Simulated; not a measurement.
Species: Am79+. Configuration: [Ne] 3s2 3p4.

Method: scalar-relativistic Kohn-Sham, r2SCAN, spin-polarised, spherical densities, finite nucleus; open shells are filled with parallel spins first (spin-orbit coupling, left out, can overturn this in heavy ions); meta-GGA in the generalised Kohn-Sham scheme; Fermi nuclear charge, rms radius 5.9048 fm; computed with a radial shooting solver on a logarithmic mesh with Libxc functionals.

Energy parts (eV):
| part | energy |
|---|---|
| total | -602701.84 |
| kinetic | 753637.09 |
| electron-nucleus | -1398249.05 |
| Hartree | 48230.40 |
| exchange-correlation | -6320.28 |

Orbitals (lengths in bohr, moments of r in powers of bohr):
orbital  occ.  eigenvalue (eV)      <r>
1s up       1        -132931.8  0.01301
1s down     1        -132915.6  0.01301
2s up       1        -30930.10  0.05410
2s down     1        -30923.76  0.05410
2p up       3        -26708.65  0.05069
2p down     3        -26696.25  0.05069
3s up       1        -12318.24   0.1327
3s down     1        -12279.69   0.1328
3p up       3        -11102.58   0.1347
3p down     1        -11064.21   0.1348

The highest occupied level is 3p down at -11064.2 eV. The spin density at the nucleus is -33.0 e/bohr^3 (1s -632.5, 2s 323.7, 3s 275.9). For comparison, the ionisation energy in NIST's Atomic Spectra Database is 10830 eV (theoretical). In exact Kohn-Sham theory the highest level is minus the ionisation energy; the functional's error, spin-orbit coupling or QED terms that a run lacks, the filling of open shells and the uncertainty of a tabulated value can all part the two. The electron density at the nucleus is 8.715e+06 e/bohr^3 (large components only). The density falls to 0.001 e/bohr^3 at r = 0.43 bohr. Summed over all electrons, <r^2> = 0.1507 bohr^2, which gives a Langevin (diamagnetic) susceptibility term of -0.119 x 10^-6 cm^3/mol. Spin moment in Bohr magnetons: 2.

Timing: the calculation behind this took 0.11 s on one thread (processor not recorded).
